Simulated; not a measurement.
Problem. These are the eigenvalues of the occupied orbitals of an atom or ion with whole-number occupations (Ry). Calculated with a radial shooting solver on a logarithmic mesh with Libxc functionals: scalar-relativistic Kohn-Sham, PBEsol, spin-polarised, spherical densities, finite nucleus; Fermi nuclear charge, rms radius of each element as measured or else 0.836 A^(1/3) + 0.57 fm.

1s down: -13113.25
1s up: -13113.25
2s up: -2633.606
2s down: -2633.600
2p up: -2017.605
2p down: -2017.599
3s up: -700.0146
3s down: -700.0121
3p up: -534.9544
3p down: -534.9518
3d up: -428.6322
3d down: -428.6279
4s up: -196.3718
4s down: -196.3667
4p up: -142.8899
4p down: -142.8852
4d up: -102.4093
4d down: -102.4038
4f up: -63.94548
4f down: -63.94024
5s up: -49.16492
5s down: -49.15312
5p up: -31.50598
5p down: -31.49551
5d up: -16.98234
5d down: -16.97169
6s up: -8.25590
6s down: -8.20652
6p up: -3.76179
5f up: -3.67672
6p down: -3.66944
5f down: -3.65335
7s up: -0.63524
7s down: -0.54773
6d up: -0.48470
6d down: -0.37073

Which element is it, and in what charge state? The configuration may be excited. Open shells, if any, are filled with parallel spins first.

Solution. Z = 109, meitnerium, charge 0: Mt in [Rn] 5f14 6d7 7s2. The list shows which subshells hold electrons but not how many an open one holds; the 1s level, -6556.6 hartree, gives Z - s = 114.5 by -(Z - s)^2/2, which with screening and relativity narrows Z to a few neighbours, and the depths of the outer levels then fix element, charge and occupations together.

The calculation behind this took 0.53 s on one thread (processor not recorded).
